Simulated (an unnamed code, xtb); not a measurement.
**C3H2OZn: which of two isomers lies lower**

Structure X is `O=CC#[C][ZnH]`, a singlet and structure Y is `O=[C]1C=[CH][Zn]1`, a singlet. Both are isolated molecules in the gas phase, relaxed with B3LYP-D3(BJ)/def2-SVP.

Quicker runs give these differences E(Y) − E(X): GFN2-xTB −1.2 kcal/mol; HF/STO-3G −73.4 kcal/mol (at GFN2-xTB geometries); r2SCAN-D4/def2-SVP +1.0 kcal/mol (at GFN2-xTB geometries).

Problem. Estimate which is lower in electronic energy at CCSD(T)/def2-SVP + ΔMP2/def2-TZVPP, and by roughly how much.

Solution. The CCSD(T)/def2-SVP + ΔMP2/def2-TZVPP calculation puts structure X lower, by 7.8 kcal/mol.

How the difference moves with the method:

```
                             level               geometry  E(Y) − E(X) (kcal/mol)  departure from the last row (kcal/mol)  job, with rough time for the two
                          GFN2-xTB               GFN2-xTB                      −1.2                                    −9.0                      optimisation
                         HF/STO-3G               GFN2-xTB                     −73.4                                   −81.3               single point, 7.7 s
                r2SCAN-D4/def2-SVP               GFN2-xTB                      +1.0                                    −6.9                single point, 10 s
             B3LYP-D3(BJ)/def2-SVP  B3LYP-D3(BJ)/def2-SVP                      +3.1                                    −4.8               optimisation, 2 min
                       HF/def2-SVP  B3LYP-D3(BJ)/def2-SVP                     +21.5                                   +13.7           part of the CCSD(T) run
                      MP2/def2-SVP  B3LYP-D3(BJ)/def2-SVP                     +11.2                                    +3.3           part of the CCSD(T) run
                  CCSD(T)/def2-SVP  B3LYP-D3(BJ)/def2-SVP                      +8.5                                    +0.6                      single point
CCSD(T)/def2-SVP + ΔMP2/def2-TZVPP  B3LYP-D3(BJ)/def2-SVP                      +7.8                                                       single point, 2 min
```

As drawn, Y has 1 C=C, 1 C–Zn, 1 C–H in place of 1 C≡C, 1 Zn–H. Structure X has no ring, Y a 4-membered ring.

GFN2-xTB, HF/STO-3G put the two in the other order. The largest departure from CCSD(T)/def2-SVP + ΔMP2/def2-TZVPP is that of HF/STO-3G, 81.3 kcal/mol. The last row adds to CCSD(T) the change of the MP2 difference between the two basis sets, here −0.6 kcal/mol.

With harmonic frequencies from B3LYP-D3(BJ)/def2-SVP (ideal gas, rigid rotor, one conformer each, 400 K, 1 atm): the zero-point term adds +2.6 kcal/mol; ΔH is +9.6 and ΔG +11.9 kcal/mol.

The T1 diagnostic of structure Y is large, so the coupled-cluster value is less sure. The correlated steps freeze 9 core orbitals; the last core shell of Zn is correlated, in a basis made for valence electrons. Codes used: unnamed code, xtb 6.7.1; the last row on 1 thread of Intel(R) Xeon(R) Processor @ 2.50GHz (Skylake/Cascade Lake) on a shared host.
